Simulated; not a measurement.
Consider the formal exchange of groups at the Sb–C bond: `[CH3][SbH][SH]` + `CC` → `C[CH2][SbH][SH]` + CH₄.

Program: an electronic-structure code. Geometries: PBE0-D4/def2-TZVP. ΔE: electronic, gas phase. CBS: MP2 limit from def2 TZ/QZ plus the TZ coupled-cluster correction, frozen cores. This one scheme is used for every species. Functionals use def2-TZVPP. def2 core potentials past Kr. For Sb outer-core shells are correlated without core-valence functions, which leaves a few kJ/mol of doubt a bond. One conformer a species, not always the lowest.

```
          level  ΔE (eV)
        ωB97M-V    -0.03
CCSD/def2-TZVPP    -0.04
  HF/def2-QZVPP     0.05
 MP2/def2-QZVPP    -0.09
```

Task: What does CCSD(T)/CBS give? (Best estimate.)

Result: The calculation gave: -0.07 eV. The listed levels differ from it by 0.04, 0.03, 0.12, -0.02 eV.

Largest T1 diagnostic among the species: 0.012.

The D4 term adds −0.05 eV with B3LYP and −0.03 eV with PBE0; it sums over pairs of atoms, weighted by their polarisabilities, and B3LYP, whose exchange is more repulsive, gets the larger term. In def2-TZVPP, CCSD(T) changes the Hartree–Fock value by −0.11 eV (the triples alone add −0.02 eV) and MP2 changes it by −0.14 eV.

B3LYP here is the variant with VWN-RPA as its local correlation; programs differ in this.

CCSD(T)/CBS has its own doubt, a few kJ/mol and more with outer-core shells, so smaller differences from it don't rank the levels.

Wall-clock times of runs on species here (5 to 8 atoms): B97M-V/def2-TZVPP single point (3 runs), 1 to 12 s each; CCSD(T)/def2-QZVPP single point (2 runs), 4.8 s to 4.8 min each. They ran on 2 threads of Arm Neoverse V1 (where recorded). Some hosts were shared with other jobs. The program was a development build.
